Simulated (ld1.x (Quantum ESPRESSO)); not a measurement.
# Debugging a pseudopotential input (Cf, ld1.x (Quantum ESPRESSO) 7.5)

Command:

```bash
ld1.x < Cf.in > Cf.out
```

Input:

```
&input
   title='Cf', zed=98., rel=1, dft='PBESOL', iswitch=3, isic=1,
   config='[Rn] 5f9 6d1 7s1 7p0',
   nld=3, rlderiv=3.95, eminld=-3.0, emaxld=5.0, deld=0.02
 /
 &inputp
   pseudotype=3, tm=.true., lloc=-1, rcloc=2.60,
   nlcc=.true., new_core_ps=.true., rcore=1.40,
   which_augfun='PSQ', rmatch_augfun=2.35,
   file_pseudopw='Cf.UPF', file_wfcaegen='ae.wfc', file_wfcncgen='nc.wfc', file_beta='beta', file_chi='chi', file_wfcusgen='us.wfc'
 /
6
7S  1  0   1.00   0.00  2.25  3.10  0.0
7S  1  0   0.00   0.50  2.25  3.10  0.0
7P  2  1   0.00   0.00  3.10  3.25  0.0
7P  2  1   0.00   3.00  3.10  3.25  0.0
6D  3  2   1.00   0.00  2.75  3.65  0.0
6D  3  2   0.00   0.80  2.75  3.65  0.0
 &test
   configts(1)='6d1 7s1 7p0'
 /
```

Output:

```
Program LD1 v.7.5

 %%%%%%%%%%%%%%%%%%%%%%%%%%%%%%%%%%%%%%%%%%%%%%%%%%%%%%%%%%%%%%%%%%%%%%%%%%%%%%
     Error in routine ld1_readin (1):
     SIC available with all-electron only
 %%%%%%%%%%%%%%%%%%%%%%%%%%%%%%%%%%%%%%%%%%%%%%%%%%%%%%%%%%%%%%%%%%%%%%%%%%%%%%

     stopping ...
```

This input was made by a single change from one that runs to its end. What was changed?

The change: self-interaction correction asked for in a generation. The program refuses the input: "ld1_readin: SIC available with all-electron only".
